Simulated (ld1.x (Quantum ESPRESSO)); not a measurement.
# PBEsol TM dataset for magnesium (Mg), scalar-relativistic all-electron reference.

ld1.x (Quantum ESPRESSO) 7.5 was run on this input:

```
&input
   title='Mg', zed=12., rel=1, dft='PBESOL', iswitch=3,
   config='[Ne] 3s1.75 3p0.25',
   nld=2, rlderiv=4.20, eminld=-2.0, emaxld=5.0, deld=0.02
 /
 &inputp
   pseudotype=2, tm=.true., lloc=0,
   nlcc=.true., new_core_ps=.true.,
   file_pseudopw='Mg.UPF', file_wfcaegen='ae.wfc', file_wfcncgen='nc.wfc', file_beta='beta', file_chi='chi'
 /
2
3P  2  1   0.25   0.00  3.85  3.85  0.0
3S  1  0   1.75   0.00  2.40  2.40  0.0
 &test
   configts(1)='3s1.75 3p0.25'
 /
```

Command:

```bash
ld1.x < Mg.in > Mg.out
```

Output (shortened: banner, matrices, multipoles, cross overlaps and the repeated all-electron block are left out):

```
Program LD1 v.7.5
     --------------------------- All-electron run ----------------------------

     Mg
     scalar relativistic calculation

     atomic number is 12.00
     dft =PBESOL   lsd =0 sic =0 latt =0  beta=0.20 tr2=1.0E-14
     Exchange-correlation= PBESOL
                           (   1   4  10   8   0   0   0)
     mesh =1129 r(mesh) = 100.99726 a.u. xmin = -7.00 dx = 0.01250
     1 Ry =  13.60569312 eV, c = 137.03599908

     n l     nl                  e(Ry)          e(Ha)          e(eV)
     1 0     1S 1( 2.00)       -92.4022       -46.2011     -1257.1962
     2 0     2S 1( 2.00)        -5.8901        -2.9451       -80.1392
     2 1     2P 1( 6.00)        -3.4613        -1.7306       -47.0934
     3 0     3S 1( 1.75)        -0.3632        -0.1816        -4.9413
     3 1     3P 1( 0.25)        -0.1114        -0.0557        -1.5160

     final scf error:  1.6E-15 reached in  30 iterations

     Etot =    -399.618789 Ry,    -199.809395 Ha,   -5437.090609 eV

     Ekin =     399.971201 Ry,     199.985601 Ha,    5441.885423 eV
     Encl =    -959.080221 Ry,    -479.540110 Ha,  -13048.951163 eV
     Eh   =     191.220962 Ry,      95.610481 Ha,    2601.693723 eV
     Exc  =     -31.730731 Ry,     -15.865366 Ha,    -431.718591 eV

     normalization and overlap integrals

     s(1S/1S) =  1.000000  <r> =   0.1308  <r2> =    0.0231  r(max) =   0.0854
     s(2S/2S) =  1.000000  <r> =   0.6982  <r2> =    0.5873  r(max) =   0.5502
     s(2P/2P) =  1.000000  <r> =   0.6895  <r2> =    0.6113  r(max) =   0.4796
     s(3S/3S) =  1.000000  <r> =   3.1303  <r2> =   11.4833  r(max) =   2.5284
     s(3P/3P) =  1.000000  <r> =   4.4938  <r2> =   24.3993  r(max) =   3.4559

     ------------------------ End of All-electron run ------------------------

     --------------------- Generating NC pseudopotential ---------------------

      Generating local pot.: lloc=0, matching radius rcloc =   2.4000

      Computing core charge for nlcc:

       r > 1.59 : true rho core
      Core charge pseudized with two Bessel functions
      Integrated core pseudo-charge :   3.02

      Wfc   3P  rcut= 3.819  Using Troullier-Martins method

     ------------------- End of pseudopotential generation -------------------

     Computing logarithmic derivative in   4.19487
     Computing logarithmic derivative in   4.19487
     Computing the partial wave expansion
       no projector for channel:   0
     R is outside the sphere for l=    1 j= 0.00

     ---------------------- Testing the pseudopotential ----------------------

     Mg
     scalar relativistic calculation

     atomic number is 12.00   valence charge is  2.00
     dft =PBESOL   lsd =0 sic =0 latt =0  beta=0.20 tr2=1.0E-14
     mesh =1129 r(mesh) = 100.99726 xmin = -7.00 dx = 0.01250

     n l     nl             e AE (Ry)        e PS (Ry)    De AE-PS (Ry)
     1 0     3S   1( 1.75)       -0.36318       -0.36318        0.00000
     2 1     3P   1( 0.25)       -0.11143       -0.11143        0.00000

     eps = 3.5E-17  iter =  9

     Etot =    -399.618789 Ry,    -199.809395 Ha,   -5437.090609 eV
     Etotps =    -4.912959 Ry,      -2.456480 Ha,     -66.844218 eV

     Ekin =       0.489035 Ry,       0.244517 Ha,       6.653655 eV
     Encl =      -2.494173 Ry,      -1.247086 Ha,     -33.934951 eV
     Ehrt =       1.102432 Ry,       0.551216 Ha,      14.999352 eV
     Ecxc =      -4.008562 Ry,      -2.004281 Ha,     -54.539260 eV
     (Ecc =      -3.302642 Ry,      -1.651321 Ha,     -44.934733 eV)
     Epseu=      -0.001692 Ry,      -0.000846 Ha,      -0.023015 eV

     ---------------------- End of pseudopotential test ----------------------
```

Generation and configuration tests took about 2.1 s on one core of a shared server CPU.
